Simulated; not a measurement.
A cut through the energy surface

C₃H₅B (SMILES C#CBC), closed shell, at its PBE0-D4/def2-TZVP minimum:

C1  (0.244, 1.530, -1.857)
C2  (0.367, 0.886, -0.841)
B3  (0.521, 0.080, 0.429)
C4  (-0.487, -1.026, 0.855)
H5  (0.137, 2.100, -2.751)
H6  (1.465, 0.322, 1.127)
H7  (0.051, -1.967, 1.025)
H8  (-1.306, -1.204, 0.159)
H9  (-0.904, -0.767, 1.837)
(Å)

The bond length C1–C2 (1.209 Å at the minimum) is set to the values below, the two halves moving rigidly along the bond. Each method's energies count from its own value at the PBE0-D4 minimum structure. 2 of 9 computed points, where the reference changed state or T1 grew large, are left out. Computed with an electronic-structure code (basis: def2-TZVPP); correlated methods freeze the cores. B3LYP uses VWN-RPA correlation.

```csv
bond length (Å),CCSD(T) (kcal/mol),HF (kcal/mol),wB97M-V (kcal/mol)
1.064,37.12,27.13,32.27
1.106,?,10.86,14.68
1.168,3.27,0.26,1.86
1.240,?,2.58,1.30
1.319,8.53,17.24,12.53
1.405,26.00,41.97,33.43
1.496,?,73.13,60.96
```

Q: Fill in the withheld CCSD(T) values. (Judge from chemistry; the value comes from the calculation.)

A: Computed: 18.15 kcal/mol at 1.106 Å; 0.21 kcal/mol at 1.240 Å; 49.47 kcal/mol at 1.496 Å. These count from the CCSD(T) energy at the PBE0-D4 minimum.

Minimum and curvature along this coordinate at CCSD(T): A fifth-order fit through the nearest points gives 1.221 Å, with a curvature of about 95 eV/Å².

Q: Treat the two halves as rigid bodies and work out the harmonic wavenumber of this stretch from that curvature (ν̃ = 521.5 √(k/μ) cm⁻¹ with k in eV/Å² and μ in u).

A: The halves weigh 13.02 and 38.87 u, so μ = 13.02 × 38.87/51.89 = 9.753 u and ν̃ = 521.5 √(95/9.753) ≈ 1600 cm⁻¹. A true normal mode mixes in other motions, so this is a guide only.

Largest difference from the CCSD(T) curve over the scan: PBE-D4 0.70; r2SCAN-D4 6.18; PBE0-D4 9.20; B3LYP-D4 8.09 kcal/mol. Each curve counts from its own value at the minimum.

T1 diagnostic: at most 0.039. The T1 diagnostic is large here, which may signal multireference character or strong orbital relaxation, so CCSD(T) is less sure. The restricted Hartree–Fock reference is unstable towards an unrestricted one here.

For scale, one of the runs: CCSD(T)/def2-TZVPP, 194 basis functions (an equivalent command: `dft run in.yaml --threads 4`). Hardware: 4 CPU threads, shared host. Wall time 33 s; peak host memory 2.3 GiB.
